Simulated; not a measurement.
A set of 12 reactions (ligand exchange), with CCSD(T)/CBS values in kJ/mol:

```json
{"reaction": "`N[SiH2]N[CH2][AlH2]` + `C=C=N` → `C=C=[N][AlH2]` + `CN[SiH2]N`", "ΔE": "-141.7"}
{"reaction": "`[OH][Ga]([F])[Cl]` + HBr → `[OH][Ga]([Cl])[Br]` + H–F", "ΔE": "-52.1"}
{"reaction": "`C[SiH2]B(F)F` + `BN[SiH3]` → `BN([SiH3])[SiH2]C` + `FBF`", "ΔE": "-75.0"}
{"reaction": "`O[SiH2][SiH3]` + `CC(O)=S` → `CC(=S)O[SiH2]O` + SiH₄", "ΔE": "-86.7"}
{"reaction": "`[NH2][GeH2][CH]=S` + `FCS` → `[NH2][GeH2][S]CF` + `C=S`", "ΔE": "-65.6"}
{"reaction": "`BOCF` + `COCN` → `BNCOC` + `OCF`", "ΔE": "-10.2"}
{"reaction": "`CC1[SiH2]N1[SiH3]` + `C=C(N)S` → `C=C(N)S[SiH3]` + `CC1N[SiH2]1`", "ΔE": "5.9"}
{"reaction": "`C/C=[C](\\N)[AlH2]` + CH₃SH → `C[S][AlH2]` + `C/C=C/N`", "ΔE": "-104.4"}
{"reaction": "`[OH][GeH]([PH2])[Br]` + `N=C(F)F` → `FC(F)=NP` + `[OH][GeH2][Br]`", "ΔE": "58.8"}
{"reaction": "`CC[SiH2]P` + H₂Te → `P[TeH]` + `CC[SiH3]`", "ΔE": "-10.9"}
{"reaction": "`Cl[SiH2][SiH]1CC1` + `N=C=O` → `O=C=N[SiH2]Cl` + `C1C[SiH2]1`", "ΔE": "-84.7"}
{"reaction": "`[OH][Ga]([Cl])[O][SiH3]` + `S[SiH]1CO1` → `[SiH3]S[SiH]1CO1` + `[OH][Ga]([OH])[Cl]`", "ΔE": "36.3"}
```

Calculated with an electronic-structure code (gas phase, PBE0-D4/def2-TZVP geometries, no zero-point term in ΔE). CCSD(T)/CBS is the MP2 limit (def2-TZVPP, def2-QZVPP) plus CCSD(T) − MP2 in def2-TZVPP, frozen cores. This one scheme is used for every species. Double bonds are as drawn, so ΔE can hold a change between cis and trans. DFT in def2-TZVPP. B3LYP here is the variant with VWN-RPA as its local correlation; programs differ in this. def2 core potentials past Kr. For Br, Ga, Ge, Te outer-core shells are correlated without core-valence functions, which leaves a few kJ/mol of doubt a bond. Scalar relativity is left out up to krypton. Each species was taken in one conformer, which may not be the lowest.

(1) Give the mean, mean absolute and largest difference (level minus CCSD(T)/CBS, kJ/mol) for: r2SCAN-D4, B3LYP-D4, ωB97M-V, PBE, r2SCAN, PBE0, B3LYP, HF/def2-TZVPP, SCS-MP2/def2-TZVPP, CCSD(T)/def2-TZVPP, HF/def2-QZVPP, SCS-MP2/def2-QZVPP, HF/CBS(def2), MP2/CBS(def2). (An estimate is asked.)

The largest T1 diagnostic in the set is 0.018, for `N=C=O` (customary mark 0.02).

CCSD(T)/CBS is a level of theory with its own doubt, and the functionals carry their triple-zeta basis error, so these figures describe this set and don't rank the functionals.

Results:

(1) The program gave:
```tsv
level	mean	mean absolute	largest
r2SCAN-D4	1.4	4.7	10.0
B3LYP-D4	0.6	3.0	7.1
ωB97M-V	0.3	2.6	7.0
PBE	5.1	10.1	31.0
r2SCAN	1.5	5.0	11.5
PBE0	2.8	6.7	23.5
B3LYP	1.4	6.3	16.2
HF/def2-TZVPP	-3.6	12.9	-33.2
SCS-MP2/def2-TZVPP	-1.8	5.8	-11.5
CCSD(T)/def2-TZVPP	1.6	2.1	6.8
HF/def2-QZVPP	-3.6	14.0	-34.7
SCS-MP2/def2-QZVPP	-2.6	5.6	-11.8
HF/CBS(def2)	-3.6	14.2	-34.9
MP2/CBS(def2)	-4.1	4.1	-10.3
```

Wall-clock times of runs on species here (2 to 15 atoms): PBE0-D4/def2-TZVPP single point (48 runs), 0.15 to 7.5 s each on 2 to 4 threads, plus one NVIDIA H100 GPU for 2 of the runs; B97M-V/def2-TZVPP single point (37 runs), 0.45 to 15 s each on 2 to 4 threads, plus one NVIDIA H100 GPU for one of the runs; CCSD(T)/def2-QZVPP single point (11 runs), 0.75 to 54 s each on 2 to 4 threads, plus one NVIDIA H100 GPU for 2 of the runs; PBE0-D4/def2-TZVP vibrational analysis (37 runs), 1.2 s to 3.3 min each on 2 to 4 threads, plus one NVIDIA H100 GPU for one of the runs. They ran on various AMD EPYC, Arm Neoverse and Intel Xeon processors (where recorded). Some hosts and some GPUs were shared, and the program was a development build.
